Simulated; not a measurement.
Reactions of `O[SiH2][Ga]1[CH2][S]1`.

Isolated molecules relaxed with PBE0-D4/def2-TZVP; ΔE leaves out vibrations. CBS: MP2 limit from def2 TZ/QZ plus the TZ coupled-cluster correction, frozen cores. This one scheme is used for every species. Functionals use def2-TZVPP. For Ga outer-core shells are correlated without core-valence functions, which leaves a few kJ/mol of doubt a bond. Scalar relativity is left out up to krypton. Each species was taken in one conformer, which may not be the lowest.

```csv
reaction,B2PLYP (kJ/mol),MP2/CBS(def2) (kJ/mol),CCSD/CBS(def2) (kJ/mol),PBE-D4 (kJ/mol)
`O[SiH2][Ga]1[CH2][S]1` + `CC[SiH2]O` → `O[SiH2]C[SiH2]O` + `[CH3][Ga]1[CH2][S]1`,-46,-58,-50,-36
`O[SiH2][Ga]1[CH2][S]1` + `O[SiH](O)O` → `O[SiH2]O[SiH](O)O` + `[CH2]1[S][GaH]1`,-107,-107,-107,-82
`O[SiH2][Ga]1[CH2][S]1` + `CN[SiH3]` → `CN([SiH3])[SiH2]O` + `[CH2]1[S][GaH]1`,-46,-52,-48,-32
`O[SiH2][Ga]1[CH2][S]1` + `O[SiH](O)S` → `O[SiH2]S[SiH](O)O` + `[CH2]1[S][GaH]1`,-53,-63,-53,-50
`O[SiH2][Ga]1[CH2][S]1` + `O[SiH](F)F` → `O[SiH2]O[SiH](F)F` + `[CH2]1[S][GaH]1`,-104,-103,-105,-77
`O[SiH2][Ga]1[CH2][S]1` + `N[SiH](O)F` → `O[SiH2]N[SiH](O)F` + `[CH2]1[S][GaH]1`,-48,-50,-49,-31
```

Question: Give the CCSD(T)/CBS values in the same order. (Estimate.)

Answer: The calculation gave: -50, -104, -47, -55, -100, -46 kJ/mol.

Largest T1 diagnostic: 0.015, for `O[SiH2][Ga]1[CH2][S]1`.

Wall-clock times of runs on species here (6 to 14 atoms): PBE-D4/def2-TZVPP single point (15 runs), 1.2 to 16 s each on 2 to 4 threads, plus one NVIDIA H100 GPU for 5 of the runs; PBE0-D4/def2-TZVP vibrational analysis (9 runs), 49 s to 4.1 min each on 2 to 4 threads. They ran on various AMD EPYC, Arm Neoverse and Intel Xeon processors (where recorded). Some hosts and some GPUs were shared, and the program was a development build.
